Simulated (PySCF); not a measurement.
HCl₃OTi, triplet, geometry from GFN2-xTB (such geometries of metal compounds can be far from the true shape) (the multiplicity is a formal guess). Base run: DF-PBE0/cc-pVDZ (PySCF).

Here is a job for PySCF.
```python
from pyscf import gto, scf, dft

mol = gto.M(
    atom='''
Ti   -0.54974885    0.09796153   -0.12187001
Cl    1.41842475    1.26250066   -0.23209330
Cl    0.69149532   -0.35310938    1.74838553
Cl   -0.31145690   -1.58084807   -1.40392371
O    -1.95692250    0.98389176    0.08434367
H    -2.82401938    1.38847767    0.09612609
''',
    basis='cc-pvdz',
    spin=2,
    verbose=4,
)

mf = dft.UKS(mol)
mf.xc = 'pbe0'
mf = mf.density_fit(auxbasis='def2-universal-jkfit')
mf.kernel()
mf.analyze()
```

Variants of this job, named by their change:

| change | ΔE vs base (kcal/mol) | <S^2> | SCF cycles | outcome |
|---|---|---|---|---|
| base | 0.000 | 2.006 | 14 | converged |
| charge = 0; multiplicity = 5; reference = restricted open-shell | - | - | 50 | not converged |
| charge = 0; multiplicity = 5 | 133.1 | 6.009 | 22 | converged |
| charge = 0; multiplicity = 7; reference = restricted open-shell | - | - | 50 | not converged |
| charge = 1; multiplicity = 2; reference = restricted open-shell | [?] | [?] | 17 | converged |
| charge = 2; multiplicity = 3; reference = restricted open-shell | 572.2 | 2.000 | 19 | converged |
| charge = 1; multiplicity = 4; reference = restricted open-shell | - | - | 50 | not converged |
| charge = 1; multiplicity = 4 | [?] | [?] | 17 | converged |
| charge = 0; multiplicity = 7 | 302.2 | 12.012 | 47 | converged |
| charge = 1; multiplicity = 2 | [?] | [?] | 14 | converged |
| charge = 0; multiplicity = 1 | -31.26 | 0.000 | 12 | converged |
| charge = -1; multiplicity = 2 | -86.1 | 0.753 | 17 | converged |
| charge = 2; multiplicity = 3 | 569.5 | 2.037 | 17 | converged |
| reference = restricted open-shell | 1.43 | 2.000 | 14 | converged |

Task: What belongs in the gaps?

Result: 
- charge = 1; multiplicity = 2; reference = restricted open-shell, ΔE vs base (kcal/mol): 185.7
- charge = 1; multiplicity = 2; reference = restricted open-shell, <S^2>: 0.750
- charge = 1; multiplicity = 4, ΔE vs base (kcal/mol): 256.3
- charge = 1; multiplicity = 4, <S^2>: 3.762
- charge = 1; multiplicity = 2, ΔE vs base (kcal/mol): 184.5
- charge = 1; multiplicity = 2, <S^2>: 0.761

Open shells are given as the SCF converged; they aren't shown to be the lowest states, and a large step between rows can be another state.

All states are at the same geometry, so the differences are vertical. Another spin state of an ion may lie lower. Anions depend strongly on diffuse functions, and one that lies above the neutral species isn't bound at this level. A row whose <S^2> is well above S(S+1) is a mixture of spin states.
